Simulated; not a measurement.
All-electron atom: Lr in [Hg] 5f14 6p5 7s2 7p1 6d1 (not the ground configuration).

Method: Dirac Kohn-Sham, LDA (Slater exchange, Perdew-Zunger correlation), spin-unpolarised, spherical densities, point nucleus; open shells fill j = l - 1/2 first; computed with a radial shooting solver on a logarithmic mesh with Libxc functionals.

Energy parts (eV):
| part | energy |
|---|---|
| total | -1027670.38 |
| kinetic | 1366156.66 |
| electron-nucleus | -2754132.10 |
| Hartree | 375997.39 |
| exchange-correlation | -15692.33 |

Orbitals (lengths in bohr, moments of r in powers of bohr; <r^-3> diverges for s and p1/2; r(max) is where P^2 peaks; r(90%) holds 90 % of the orbital's charge):
| orbital | occ. | eigenvalue (eV) | <r^-3> | <r^4> | r(max) | r(90%) |
|---|---|---|---|---|---|---|
| 1s1/2 | 2 | -153741.6 | - | 1.036e-07 | 0.006456 | 0.0214 |
| 2s1/2 | 2 | -30037.44 | - | 0.00001319 | 0.04034 | 0.0751 |
| 2p1/2 | 2 | -29047.43 | - | 7.267e-06 | 0.02770 | 0.0643 |
| 2p3/2 | 4 | -22208.32 | 53660 | 0.00001721 | 0.03821 | 0.0801 |
| 3s1/2 | 2 | -7844.394 | - | 0.0004706 | 0.1149 | 0.183 |
| 3p1/2 | 2 | -7398.538 | - | 0.0003909 | 0.1056 | 0.175 |
| 3p3/2 | 4 | -5776.442 | 14000 | 0.0007296 | 0.1262 | 0.204 |
| 3d3/2 | 4 | -5110.859 | 2522 | 0.0004478 | 0.09606 | 0.181 |
| 3d5/2 | 6 | -4807.511 | 1800 | 0.0005297 | 0.1013 | 0.189 |
| 4s1/2 | 2 | -2126.063 | - | 0.009076 | 0.2546 | 0.380 |
| 4p1/2 | 2 | -1919.742 | - | 0.008994 | 0.2498 | 0.380 |
| 4p3/2 | 4 | -1473.315 | 3928 | 0.01557 | 0.2885 | 0.436 |
| 4d3/2 | 4 | -1158.541 | 680.9 | 0.01531 | 0.2747 | 0.436 |
| 4d5/2 | 6 | -1080.989 | 470.4 | 0.01762 | 0.2852 | 0.451 |
| 4f5/2 | 6 | -665.7911 | 123.8 | 0.01577 | 0.2363 | 0.440 |
| 4f7/2 | 8 | -643.8660 | 113.9 | 0.01685 | 0.2407 | 0.448 |
| 5s1/2 | 2 | -501.3230 | - | 0.1430 | 0.5144 | 0.754 |
| 5p1/2 | 2 | -414.8935 | - | 0.1634 | 0.5237 | 0.781 |
| 5p3/2 | 4 | -295.5541 | 1041 | 0.2884 | 0.5999 | 0.899 |
| 5d3/2 | 4 | -172.0146 | 156.4 | 0.4301 | 0.6307 | 0.996 |
| 5d5/2 | 6 | -154.6184 | 105.5 | 0.5064 | 0.6542 | 1.04 |
| 5f5/2 | 6 | -17.4590 | 15.97 | 2.681 | 0.7563 | 1.53 |
| 5f7/2 | 8 | -14.7747 | 14.17 | 3.192 | 0.7728 | 1.59 |
| 6s1/2 | 2 | -75.1612 | - | 3.364 | 1.070 | 1.66 |
| 6p1/2 | 2 | -48.7789 | - | 5.285 | 1.153 | 1.86 |
| 6p3/2 | 3 | -29.8179 | 151.7 | 11.81 | 1.373 | 2.28 |
| 6d3/2 | 1 | -4.1226 | 9.007 | 120.9 | 1.887 | 4.04 |
| 6d5/2 | 0 | -3.1897 | 5.362 | 180.0 | 2.027 | 4.46 |
| 7s1/2 | 2 | -6.8150 | - | 217.5 | 2.755 | 4.74 |
| 7p1/2 | 1 | -2.7291 | - | 721.7 | 3.474 | 6.40 |
| 7p3/2 | 0 | -1.5172 | 9.341 | 1862 | 4.386 | 8.09 |

The highest occupied level is 7p1/2 at -2.729 eV. The configuration is held as typed, so some empty levels lie below it. The density falls to 0.001 e/bohr^3 at r = 5.18 bohr. Summed over all electrons, <r^2> = 96.17 bohr^2, which gives a Langevin (diamagnetic) susceptibility term of -76.2 x 10^-6 cm^3/mol.

The calculation behind this took 0.35 s on one thread (processor not recorded).
